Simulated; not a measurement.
A set of 12 reactions (group exchange), with CCSD(T)/CBS values in kJ/mol:

```json
{"reaction": "`B[Si](O)([SiH3])Cl` + `COCO` → `BC(O)OC` + `O[SiH]([SiH3])Cl`", "ΔE": "-27.1"}
{"reaction": "`F[SiH]([AlH2])[GeH3]` + `BCCl` → `B[CH](Cl)[GeH3]` + `F[SiH2][AlH2]`", "ΔE": "15.2"}
{"reaction": "`C=[C]([GeH3])[TeH]` + `[AlH2][CH2][SiH3]` → `[SiH3][CH2][AlH][TeH]` + `C=[CH][GeH3]`", "ΔE": "-154.9"}
{"reaction": "`BB(C)C` + `C1C[SiH2]1` → `BC1C[SiH2]1` + `CBC`", "ΔE": "-79.6"}
{"reaction": "`O[SiH](Cl)[S][GeH2][Cl]` + `F[SiH2]Cl` → `O[Si@H](Cl)[Si@H](F)Cl` + `[SH][GeH2][Cl]`", "ΔE": "91.2"}
{"reaction": "`[SiH3][N]([SiH3])[GeH3]` + `CSCF` → `FCSC[SiH3]` + `[SiH3][NH][GeH3]`", "ΔE": "67.2"}
{"reaction": "`C[N](C)[GaH][Br]` + `CCO` → `[OH][GaH][Br]` + `CCN(C)C`", "ΔE": "-43.2"}
{"reaction": "`C=[CH][AlH][OH]` + `C=CCOCF` → `[OH][AlH][O]CF` + `C=CCC=C`", "ΔE": "-184.3"}
{"reaction": "`C/C=C/C(C)C` + `CCC` → `CC(C)/C=C/C(C)C` + CH₄", "ΔE": "-15.1"}
{"reaction": "`C=N[SiH2]N[SiH3]` + `COBCl` → `COB([SiH3])Cl` + `C=N[SiH2]N`", "ΔE": "70.1"}
{"reaction": "`[CH3][AlH][Se]C` + `N#Cc1ccccc1` → `[CH3][AlH][c]1ccccc1` + `C[Se]C#N`", "ΔE": "139.4"}
{"reaction": "`CCC(N)F` + CH₄ → `CCC` + `NCF`", "ΔE": "28.7"}
```

Isolated molecules relaxed with PBE0-D4/def2-TZVP; ΔE leaves out vibrations. CCSD(T)/CBS adds triple-zeta CCSD(T) − MP2 to the extrapolated MP2 energy (def2 sets, frozen cores). This one scheme is used for every species. Double bonds are as drawn, so ΔE can hold a change between cis and trans. DFT in def2-TZVPP. def2 core potentials past Kr. For Br, Ga, Ge, Se, Te outer-core shells are correlated without core-valence functions, which leaves a few kJ/mol of doubt a bond. Scalar relativity is left out up to krypton. One conformer a species, not always the lowest. Close contacts that the SMILES don't draw, and that count in the energies: Cl···B 2.33 Å in `B[Si](O)([SiH3])Cl`; O···B 1.65 Å in `BC(O)OC`.

Q: Give the mean, mean absolute and largest difference (level minus CCSD(T)/CBS, kJ/mol) for: PBE-D4, PBE0-D4, ωB97X-V, ωB97M-V, PBE, r2SCAN, PBE0, HF/def2-TZVPP, SCS-MP2/def2-TZVPP, CCSD/def2-TZVPP, CCSD(T)/def2-TZVPP, HF/CBS(def2), MP2/CBS(def2), CCSD/CBS(def2). (Estimate.)

A: Computed: 
```csv
level,mean,mean absolute,largest
PBE-D4,-1.1,6.7,-17.8
PBE0-D4,-0.1,5.6,-10.6
ωB97X-V,0.4,3.3,8.4
ωB97M-V,-0.3,2.1,-3.7
PBE,-1.5,8.2,-22.5
r2SCAN,-0.2,3.6,7.7
PBE0,-0.4,7.2,-15.1
HF/def2-TZVPP,4.1,8.9,20.6
SCS-MP2/def2-TZVPP,-0.4,4.5,9.5
CCSD/def2-TZVPP,0.2,2.1,5.4
CCSD(T)/def2-TZVPP,-0.5,1.4,-4.0
HF/CBS(def2),4.2,9.0,20.8
MP2/CBS(def2),-1.1,5.2,12.6
CCSD/CBS(def2),0.7,2.0,5.2
```

The largest T1 diagnostic in the set is 0.013, for `B[Si](O)([SiH3])Cl` (customary mark 0.02).

CCSD(T)/CBS is a level of theory with its own doubt, and the functionals carry their triple-zeta basis error, so these figures describe this set and don't rank the functionals.

Wall-clock times of runs on species here (5 to 24 atoms): PBE-D4/def2-TZVPP single point (46 runs), 0.3 to 14 s each on 2 to 5 threads, plus one NVIDIA H100 GPU for 6 of the runs; wB97X-V/def2-TZVPP single point (46 runs), 0.75 to 27 s each on 2 to 5 threads, plus one NVIDIA H100 GPU for 6 of the runs; PBE0-D4/def2-TZVP relaxation (46 runs), 0.85 s to 2.6 min each on 2 to 5 threads, plus one NVIDIA H100 GPU for 7 of the runs; PBE0-D4/def2-TZVP vibrational analysis (31 runs), 1.7 s to 6.6 min each on 2 to 4 threads, plus one NVIDIA H100 GPU for 2 of the runs. They ran on various AMD EPYC, Arm Neoverse and Intel Xeon processors (where recorded). Some hosts and some GPUs were shared, so the times are rough. The program was a development build.
